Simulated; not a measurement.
Reactions of C$_{3}$H$_{6}$N$_{2}$, SMILES `C#CNCN`.

Isolated molecules relaxed with PBE0-D4/def2-TZVP; ΔE leaves out vibrations. CCSD(T)/CBS is the MP2 limit (def2-TZVPP, def2-QZVPP) plus CCSD(T) − MP2 in def2-TZVPP, frozen cores. This one scheme is used for every species, atoms too. Functionals use def2-TZVPP. No spin–orbit coupling; open shells (•) take unrestricted orbitals. Spin–orbit coupling would lower the free atoms: a little for C. Each species was taken in one conformer, which may not be the lowest.

```
                                       reaction  CCSD(T)/CBS(def2) (kcal/mol)
                  `C#CNCN` → 3 C• + 6 H• + 2 N•                        1030.1
        `C#CNCN` + acetylene → `C#CCNC#C` + NH₃                          -8.1
`C#CNCN` + `C[SiH2]SS` → `C#CSS[SiH2]C` + `NCN`                             ?
                  `C#CNCN` + H₂ → `C#CNC` + NH₃                         -18.5
        `C#CNCN` + `N=CO` → `C#C/N=C/O` + `NCN`                             ?
            `C#CNCN` + `CBO` → `CBOCN` + `C#CN`                           4.8
```

Problem. Fill in the missing values. (Best estimate.)

Solution. Computed: `C#CNCN` + `C[SiH2]SS` → `C#CSS[SiH2]C` + `NCN`: -3.5 kcal/mol; `C#CNCN` + `N=CO` → `C#C/N=C/O` + `NCN`: +0.5 kcal/mol.

Largest T1 diagnostic: 0.015, for `C#C/N=C/O`.

Wall times of runs on species here (2 to 13 atoms): PBE0-D4/def2-TZVPP single point (14 runs), 0.05 to 6 s each on 2 to 4 threads, plus one NVIDIA H100 GPU for one of the runs; PBE0-D4/def2-TZVP vibrational analysis (10 runs), 0.15 s to 3.6 min each on 2 to 4 threads. They ran on various AMD EPYC and Arm Neoverse processors (where recorded). Some hosts and some GPUs were shared, so the times are rough. The program was a development build.
